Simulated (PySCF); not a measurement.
**A series of derivatives of C#CC#C[SiH2][SiH2]N**

Parent skeleton `[CH:1]#[C:2][C:3]#[C:4][SiH2:5][SiH2:6][NH2:7]`; one hydrogen on atom 5 is replaced by X. Hydrogens on one atom are averaged.

Non-relativistic Hamiltonian, a single conformation, one averaged value for each set of equivalent atoms, no solvent model. Geometry from GFN2-xTB; GIAO PBE0/pcSseg-1 shieldings; PySCF 2.14.

Scale: TMS for ¹³C (σ = 186.93 ppm), ²⁹Si (σ = 349.16 ppm), ¹H (σ = 31.72 ppm); ¹⁵N (σ = 267.73 ppm) vs NH3 (reference shieldings calculated alike).

Parent (X = H): C1 73.3, C2 74.3, C3 102.1, C4 79.2, Si5 -101.2, Si6 -55.2, N7 -3.3, H(C1) 1.33, H(Si5) 4.34 ppm. Effects are Δδ = δ(X) − δ(H), positive for deshielding.

Question: Give Δδ (ppm) for X = OC2H5, nPr, NMe2, CH2CN, NHSiH3, N=CH2, CHO, ethynyl, CH2SiH3.

Answer: 
```tsv
X	SMILES	C1	C2	C3	C4	Si5	Si6	N7	H(C1)	H(Si5)
OC2H5	C#CC#C[Si@@H](OCC)[SiH2]N	+2.6	-0.3	-0.2	+6.1	+58.7	-4.5	-2.6	+0.13	+1.05
nPr	C#CC#C[Si@@H](CCC)[SiH2]N	+0.2	+0.0	-0.1	+5.2	+41.1	+1.4	+0.6	+0.03	+0.19
NMe2	C#CC#C[Si@H]([SiH2]N)N(C)C	+1.0	-0.1	-1.9	+6.3	+57.7	-1.6	-1.8	+0.07	+1.01
CH2CN	C#CC#C[Si@H](CC#N)[SiH2]N	+2.6	-0.7	+1.0	+2.2	+34.5	+3.0	-0.3	+0.14	+0.47
NHSiH3	C#CC#C[Si@H](N[SiH3])[SiH2]N	+2.0	+0.0	-2.1	+7.2	+46.8	+3.9	-0.1	+0.14	+0.89
N=CH2	C#CC#C[Si@H](N=C)[SiH2]N	+2.7	-0.5	+0.6	+2.0	+39.9	-0.3	-1.2	+0.17	+1.22
CHO	C#CC#C[Si@@H](C=O)[SiH2]N	+1.8	-0.1	+1.1	+1.0	+10.5	-3.3	-0.9	+0.15	+0.17
ethynyl	C#CC#C[Si@@H](C#C)[SiH2]N	+1.3	+0.1	-0.9	+2.1	+11.5	+9.4	+3.1	+0.07	+0.57
CH2SiH3	C#CC#C[Si@@H](C[SiH3])[SiH2]N	+1.0	-0.1	-0.4	+5.0	+35.1	+3.8	+4.0	+0.05	+0.35
```

Question: Which position responds most, and to which substituents?

Answer: Si5: from +10.5 ppm with CHO to +58.7 ppm with OC2H5.

Experimental scales use liquid or dissolved standards, which lie at an offset from isolated NH3 (liquid NH3: subtract about 20 ppm).

Timing: 10 timed runs behind this (PBE0/pcSseg-1 NMR shielding; inputs of 14 to 23 atoms) took 18 s to 2.5 min of wall time each (median 91 s), on one thread of various Arm Neoverse processors. The hosts were shared, so the times are rough.
